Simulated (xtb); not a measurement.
SSi, charge +2, singlet, at a GFN2-xTB geometry of the parent state (a state made from the parent by changing its charge); GFN1-xTB (xtb).

Here is a job for xtb.
```
$ xtb mol.xyz --gfn 1 --chrg 2 --uhf 0 --json

# file mol.xyz
2

Si    -0.00000000    -0.00000000    -1.06660351
S      0.00000000     0.00000000     0.93327807
```

What the program printed (banner, timings and long lists left out):

```
   ID    Z sym.   atoms
    1   14 Si     1
    2   16 S      2

           -------------------------------------------------
          |                Calculation Setup                |
           -------------------------------------------------

           -------------------------------------------------
          |                 G F N 1 - x T B                 |
           -------------------------------------------------

          ...................................................
          :                      SETUP                      :
          :.................................................:
          :  # basis functions                  20          :
          :  # atomic orbitals                  18          :
          :  # shells                            6          :
          :  # electrons                         8          :
          :  # halogen bonds                     0          :
          :  max. iterations                   250          :
          :  Hamiltonian                  GFN1-xTB          :
          :  restarted?                      false          :
          :  GBSA solvation                  false          :
          :  PC potential                    false          :
          :  electronic temp.          300.0000000     K    :
          :  accuracy                    1.0000000          :
          :  -> integral cutoff          0.2500000E+02      :
          :  -> integral neglect         0.1000000E-07      :
          :  -> SCF convergence          0.1000000E-05 Eh   :
          :  -> wf. convergence          0.2000000E-04 e    :
          :  Broyden damping             0.4000000          :
          :  net charge                          2          :
          :  unpaired electrons                  0          :
          ...................................................

 iter      E             dE          RMSdq      gap      omega  full diag
   1     -2.3905439 -0.239054E+01  0.172E+01    3.94       0.0  T
   2      6.0306489  0.842119E+01  0.412E+01    0.46       1.0  T
   3     -3.6628199 -0.969347E+01  0.111E+01    1.12       1.0  T
   4     -4.1053378 -0.442518E+00  0.548E+00    1.08       1.0  T
   5     -4.1773704 -0.720325E-01  0.153E+00    1.09       1.0  T
   6     -4.1827883 -0.541794E-02  0.464E-01    1.05       1.0  T
   7     -4.1827859  0.240311E-05  0.183E-01    1.05       1.0  T
   8     -4.1827893 -0.343240E-05  0.530E-02    1.04       1.3  T
[...]
         :: total energy              -4.156690298641 Eh    ::
[...]
         2        2.0000           -1.2701172             -34.5616
         3        2.0000           -1.1003573             -29.9422
         4        2.0000           -1.1003573             -29.9422 (HOMO)
         5                         -1.0620208             -28.8991 (LUMO)
         6                         -0.9069902             -24.6805
         7                         -0.9069902             -24.6805
         8                         -0.8461928             -23.0261
         9                         -0.8251207             -22.4527
        10                         -0.8251207             -22.4527
        11                         -0.7509146             -20.4334
        12                         -0.7509146             -20.4334
        13                         -0.7136215             -19.4186
        14                         -0.7136215             -19.4186
        15                         -0.7093765             -19.3031
       ...                                ...                  ...
        18                          0.2486113               6.7651
      -------------------------------------------------------------
                  HL-Gap            0.0383365 Eh            1.0432 eV
             Fermi-level           -1.0808598 Eh          -29.4117 eV

  Mulliken/CM5 charges         n(s)   n(p)   n(d)
     1Si    1.41444  1.37931   1.700  0.243  0.642
     2S     0.58556  0.62069   1.896  3.527 -0.008

Wiberg/Mayer (AO) data.
largest (>0.10) Wiberg bond orders for each atom

 ---------------------------------------------------------------------------
     #   Z sym  total        # sym  WBO       # sym  WBO       # sym  WBO
 ---------------------------------------------------------------------------
     1  14 Si   1.943 --     2 S    1.943
     2  16 S    1.943 --     1 Si   1.943
 ---------------------------------------------------------------------------

Topologies differ in total number of bonds
Writing topology from bond orders to xtbtopo.mol

 dipole moment from electron density (au)
     X       Y       Z
  -0.0000   0.0000  -3.2981  total (Debye):    8.383

           -------------------------------------------------
          | TOTAL ENERGY               -4.156690298641 Eh   |
          | GRADIENT NORM               0.014464641196 Eh/α |
          | HOMO-LUMO GAP               1.043189684344 eV   |
           -------------------------------------------------

normal termination of xtb
```
